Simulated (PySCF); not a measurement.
**A series of related compounds**

GIAO PBE0/pcSseg-1 with x2c-TZVPall-2c (s decontracted) on the heavy atoms, X2C, PBE0-D3(BJ)/def2-SVP geometries, gas phase, PySCF. M is the heaviest atom of each compound, L the lightest kind of atom bonded to it; the spin change is spin–orbit less spin-free X2C; one conformer each, equivalent atoms averaged; a dash stands where the basis or a missing run makes a value unusable.

Known, with spin–orbit coupling:
| compound | M | σ(M), ppm | L | σ(L), ppm | spin change at L, ppm | size of Vzz(M), au | ρ(M) less the first compound's, bohr⁻³ |
| --- | --- | --- | --- | --- | --- | --- | --- |
| Au(pzH)(CN) | Au | 12104 | C | 58.5 | +4.6 | 7.02 | – |
| Au(pzH)Br | Au | 12470 | N | -15.1 | -15.7 | 4.84 | -22.5 |

Problem. Fill in the table for: Au(pzH)Me; Au(pzH)F; Au(pzH)H; Au(pzH)(SiH3).

Solution. 
| compound | M | σ(M), ppm | L | σ(L), ppm | spin change at L, ppm | size of Vzz(M), au | ρ(M) less the first compound's, bohr⁻³ |
| --- | --- | --- | --- | --- | --- | --- | --- |
| Au(pzH)Me | Au | 11387 | C | 204.4 | +9.4 | 5.98 | +12.2 |
| Au(pzH)F | Au | 12443 | N | 16.4 | +10.6 | 4.84 | -13.2 |
| Au(pzH)H | Au | 12213 | H | 37.26 | +4.26 | 6.16 | +10.6 |
| Au(pzH)(SiH3) | Au | 11832 | N | -61.0 | -38.5 | 5.39 | +9.6 |

Time and hardware: 12 timed runs behind this (inputs of 11 to 14 atoms) needed 49 s to 9 min of wall time each (median 2.8 min), on one thread of various AMD EPYC, Arm Neoverse and Intel Xeon processors. The hosts were shared with other jobs, which can slow a run.
